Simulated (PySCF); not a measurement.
Order these species by their calculated properties.

Species are written as SMILES; each is one conformer at its optimised geometry, gas phase, non-relativistic unless stated; the electronic structure was computed with PySCF and density fitting.

Dipoles, sizes and rotational constants follow the conformer. The torsions of the flexible species, by atom-mapped SMILES:
- `[CH3:1][NH:2][SiH2:3][SiH:4][CH2:5][O:6][CH3:7]`: C1–N2–Si3–Si4 56°, N2–Si3–Si4–C5 180°, Si3–Si4–C5–O6 177°, Si4–C5–O6–C7 180°
- `[CH2:1][NH:2][SiH2:3][SiH2:4][CH2:5][O:6][CH3:7]`: C1–N2–Si3–Si4 180°, N2–Si3–Si4–C5 -177°, Si3–Si4–C5–O6 -36°, Si4–C5–O6–C7 -74°
- `[CH3:1][CH2:2][SiH:3][S:4][SiH2:5][CH3:6]`: C1–C2–Si3–S4 180°, C2–Si3–S4–Si5 175°, Si3–S4–Si5–C6 180°
- `[CH3:1][CH2:2][CH2:3][Si:4]([CH3:5])[CH3:6]`: C1–C2–C3–Si4 179°, C2–C3–Si4–C5 -179°
- `[CH2:1]/[C:2]([CH2:3][OH:4])=[C:5](/[Cl:6])[CH:7]=[O:8]`: C1–C2–C3–O4 67°, C2–C5–C7–O8 -1°, H–O4–C3–C2 63°
- `[CH3:1][N:2]([CH3:3])[B-:4]([N:5]([CH3:6])[CH3:7])([N:8]([CH3:9])[CH3:10])[N:11]([CH3:12])[CH3:13]`: C1–N2–B4–N5 170°, N2–B4–N5–C6 -46°, N2–B4–N8–C9 51°, N2–B4–N11–C12 67°
- `[CH3:1]/[CH:2]=[CH:3]\[P@@H+:4]([CH2:5][CH3:6])[CH2:7][C:8]([CH3:9])=[O:10]`: C2–C3–P4–C5 133°, C3–P4–C5–C6 -178°, C3–P4–C7–C8 70°, P4–C7–C8–C9 -177°

Question: Rank by isotropic g value, lowest first (unrestricted B3LYP/pcH-1, mean-field spin–orbit at GFN2-xTB geometries).
A. `[CH2]/C(CO)=C(/Cl)C=O` [radical]
B. `CN[SiH2][SiH]COC` [radical]
C. `CC[SiH]S[SiH2]C` [radical]
D. `CCC[Si](C)C` [radical]
E. `COC[SiH2][SiH2]N[CH2]` [radical]

Answer: E (2.00284), D (2.00333), B (2.00417), C (2.00540), A (2.00627).

Question: Rank by smallest rotational constant, highest first (PBE0-D3(BJ)/def2-SVP).
A. `C/C=C\[P@@H+](CC)CC(C)=O`
B. `[K][K]`
C. `FC1=CC=C[SiH2]1`
D. `C#CC#CC[SiH3]`
E. `CN(C)[B-](N(C)C)(N(C)C)N(C)C`

Answer: C (1.817 GHz), B (1.600 GHz), D (0.931 GHz), E (0.736 GHz), A (0.568 GHz).

Give the two extremes of that set in cm⁻¹.

`C/C=C\[P@@H+](CC)CC(C)=O`: 0.0189 cm⁻¹; `FC1=CC=C[SiH2]1`: 0.0606 cm⁻¹.

Timing: 10 timed runs behind this (inputs of 2 to 37 atoms) needed 2.7 s to 4.8 min of wall time each (median 94 s), on 1 to 2 threads of various Arm Neoverse and Intel Xeon processors (where recorded). Some hosts were shared with other jobs.
